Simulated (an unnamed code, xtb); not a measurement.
One start, two levels: C2H9FSi2, drawn as C[SiH2]C[SiH2]F.

```xyz
14

Si    -0.5702     1.7750    -0.5369
C      0.6072     0.4037    -1.0109
Si     0.9309    -0.7064     0.4580
C     -0.6208    -1.6346     0.9271
F     -0.7883     2.8043    -1.8544
H     -1.8677     1.2035    -0.1481
H     -0.0097     2.5362     0.5895
H      1.5657     0.8490    -1.3479
H      0.1689    -0.1931    -1.8369
H      1.9746    -1.6775     0.0991
H      1.3916     0.0984     1.5991
H     -0.9909    -2.2026     0.0491
H     -1.3988    -0.9176     1.2594
H     -0.3926    -2.3382     1.7536
```
Charge 0, spin multiplicity 1.

With GFN2-xTB as run in xtb 6.7.1 the first stationary point (minimum) lies 5.19 kcal/mol below the start; the intended bonds are there; point group C1.

Task: What does B3LYP (VWN5)/def2-TZVP, restricted in the unnamed code give from the same start?

Result: The same connectivity: the first stationary point (minimum) lies 3.95 kcal/mol below the start; the intended bonds are there; point group C1.
Bonds (Å): Si1–C2 1.858, Si1–F5 1.612, Si1–H6 1.481, Si1–H7 1.480, C2–Si3 1.889, C2–H8 1.096, C2–H9 1.096, Si3–C4 1.878, Si3–H10 1.486, Si3–H11 1.486, C4–H12 1.093, C4–H13 1.092, C4–H14 1.092; angles (°): C2–Si1–F5 109.8, C2–Si1–H6 111.8, C2–Si1–H7 111.3, F5–Si1–H6 106.8, F5–Si1–H7 107.1, H6–Si1–H7 109.9, Si1–C2–Si3 117.3, Si1–C2–H8 107.9, Si1–C2–H9 108.7, Si3–C2–H8 107.7, Si3–C2–H9 108.2, H8–C2–H9 106.6, C2–Si3–C4 112.1, C2–Si3–H10 108.6 (the first ones only).  Bonds are judged by distance (1.2 times the sum of covalent radii, 1.32 for bridging hydrogen, 1.5 where pieces are held stiffly; atoms across a flat four-ring of two O, N, S or halogen bridges, and doubly bridged s-block atoms, are not joined).
